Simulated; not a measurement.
Species: the neptunium ion Np44+. Configuration: [Kr] 4d10 4f3.

Calculated with a radial shooting solver on a logarithmic mesh with Libxc functionals: scalar-relativistic Kohn-Sham, LDA (Slater exchange, VWN5 correlation), spin-polarised, spherical densities, point nucleus; open shells are filled with parallel spins first (spin-orbit coupling, left out, can overturn this in heavy ions).

Energy parts (hartree):
| part | energy |
|---|---|
| total | -27545.9137 |
| kinetic | 32795.1857 |
| electron-nucleus | -66424.6549 |
| Hartree | 6471.1799 |
| exchange-correlation | -387.6244 |

Orbitals (lengths in bohr, moments of r in powers of bohr; <r^-3> diverges for s and p1/2; r(max) is where P^2 peaks; r(90%) holds 90 % of the orbital's charge):
| orbital | occ. | eigenvalue (hartree) | r(90%) | r(max) | <r^4> | <r^-3> |
|---|---|---|---|---|---|---|
| 1s down | 1 | -4448.748 | 0.0249 | 0.007959 | 1.844e-07 | - |
| 1s up | 1 | -4448.747 | 0.0249 | 0.007959 | 1.844e-07 | - |
| 2s up | 1 | -892.3655 | 0.0881 | 0.04748 | 0.00002513 | - |
| 2s down | 1 | -892.3536 | 0.0881 | 0.04748 | 0.00002513 | - |
| 2p up | 3 | -750.3932 | 0.0862 | 0.04072 | 0.00002317 | 49750 |
| 2p down | 3 | -750.3825 | 0.0862 | 0.04072 | 0.00002317 | 49750 |
| 3s up | 1 | -277.7633 | 0.213 | 0.1343 | 0.0008663 | - |
| 3s down | 1 | -277.5677 | 0.212 | 0.1342 | 0.0008649 | - |
| 3p up | 3 | -238.3474 | 0.223 | 0.1373 | 0.001032 | 12280 |
| 3p down | 3 | -238.1418 | 0.223 | 0.1372 | 0.001030 | 12290 |
| 3d up | 5 | -205.1801 | 0.209 | 0.1121 | 0.0007872 | 1350 |
| 3d down | 5 | -205.0172 | 0.209 | 0.1121 | 0.0007850 | 1352 |
| 4s up | 1 | -116.7841 | 0.426 | 0.2912 | 0.01434 | - |
| 4s down | 1 | -116.5225 | 0.426 | 0.2913 | 0.01438 | - |
| 4p up | 3 | -102.9706 | 0.455 | 0.3085 | 0.01850 | 3781 |
| 4p down | 3 | -102.7285 | 0.455 | 0.3086 | 0.01856 | 3770 |
| 4d up | 5 | -89.99592 | 0.466 | 0.3058 | 0.02006 | 401.9 |
| 4d down | 5 | -89.75501 | 0.467 | 0.3059 | 0.02015 | 400.4 |
| 4f up | 3 | -77.61816 | 0.443 | 0.2540 | 0.01589 | 98.36 |
| 4f down | 0 | -77.33220 | 0.444 | 0.2542 | 0.01601 | 98.17 |

The highest occupied level is 4f up at -2112.1 eV. Summed over all electrons, <r^2> = 2.802 bohr^2, which gives a Langevin (diamagnetic) susceptibility term of -2.22 x 10^-6 cm^3/mol.

Cost: the run behind this took 0.21 s (wall time) on one thread (processor not recorded).
